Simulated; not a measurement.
`O[Si](Cl)(Cl)CC[Si](O)(Cl)Cl`. The species carries charge 0 and has multiplicity 1.

```json
{"atom": "O1", "x (Å)": "0.8866", "y (Å)": "-0.8859", "z (Å)": "-1.9491"}
{"atom": "Si2", "x (Å)": "1.5915", "y (Å)": "0.3259", "z (Å)": "-1.1401"}
{"atom": "Cl3", "x (Å)": "3.6013", "y (Å)": "0.0691", "z (Å)": "-1.3372"}
{"atom": "Cl4", "x (Å)": "1.0820", "y (Å)": "2.1370", "z (Å)": "-1.9680"}
{"atom": "C5", "x (Å)": "1.1582", "y (Å)": "0.3976", "z (Å)": "0.6697"}
{"atom": "C6", "x (Å)": "-0.2973", "y (Å)": "0.7505", "z (Å)": "1.0046"}
{"atom": "Si7", "x (Å)": "-1.5760", "y (Å)": "-0.5535", "z (Å)": "0.7228"}
{"atom": "O8", "x (Å)": "-1.7166", "y (Å)": "-0.8610", "z (Å)": "-0.8849"}
{"atom": "Cl9", "x (Å)": "-1.0831", "y (Å)": "-2.2826", "z (Å)": "1.6954"}
{"atom": "Cl10", "x (Å)": "-3.3905", "y (Å)": "0.0607", "z (Å)": "1.4308"}
{"atom": "H11", "x (Å)": "-0.0694", "y (Å)": "-0.9741", "z (Å)": "-1.8168"}
{"atom": "H12", "x (Å)": "1.4440", "y (Å)": "-0.5625", "z (Å)": "1.1132"}
{"atom": "H13", "x (Å)": "1.8234", "y (Å)": "1.1460", "z (Å)": "1.1126"}
{"atom": "H14", "x (Å)": "-0.3859", "y (Å)": "1.0020", "z (Å)": "2.0678"}
{"atom": "H15", "x (Å)": "-0.6227", "y (Å)": "1.6433", "z (Å)": "0.4587"}
{"atom": "H16", "x (Å)": "-2.4456", "y (Å)": "-1.4124", "z (Å)": "-1.1794"}
```

Q: What are the harmonic wavenumbers in cm⁻¹ at PBE0-D4/def2-TZVP (finite differences of forces, unscaled)? (Estimate.)

A: Computed: 23, 28, 85, 113, 116, 129, 171, 202, 216, 224, 251, 272, 280, 307, 325, 396, 483, 490, 525, 595, 614, 669, 703, 738, 809, 866, 915, 946, 1025, 1043, 1088, 1143, 1292, 1297, 1437, 1443, 3043, 3051, 3089, 3099, 3710, 3896.

Q: Is this a minimum?

A: Yes, all 42 modes are real.

Q: Give the ideal-gas thermochemistry at 298.15 K and 1 bar (rigid rotor, harmonic oscillator; point group C1, symmetry number 1).

A: Zero-point energy 246.1 kJ/mol; H(298) − E = 285.1 kJ/mol; entropy 512.3 J/(mol·K), of which translation 178.2, rotation 137.0, vibration 197.1; G(298) − E = 132.4 kJ/mol. Modes under 100 cm⁻¹ are hindered rotations or soft bends, so the harmonic entropy is rough.

Q: And at 400, 500, 600, 800 and 1000 K?

A: 
```csv
T (K),H − E (kJ/mol),S (J/mol/K),G − E (kJ/mol)
400,307.7,577.3,76.8
500,332.7,632.9,16.2
600,359.6,682.0,-49.6
800,417.8,765.5,-194.6
1000,479.9,834.8,-354.9
```

Q: Rotational constants (cm⁻¹)?

A: 0.03281, 0.009753, 0.008603.

Wall times of runs on this molecule (16 atoms): PBE0-D4/def2-TZVP relaxation, 25 s; PBE0-D4/def2-TZVP vibrational analysis, 3.6 min. They ran on one NVIDIA H100 GPU, with 4 threads (processor not recorded). Some GPUs were shared, and the program was a development build.
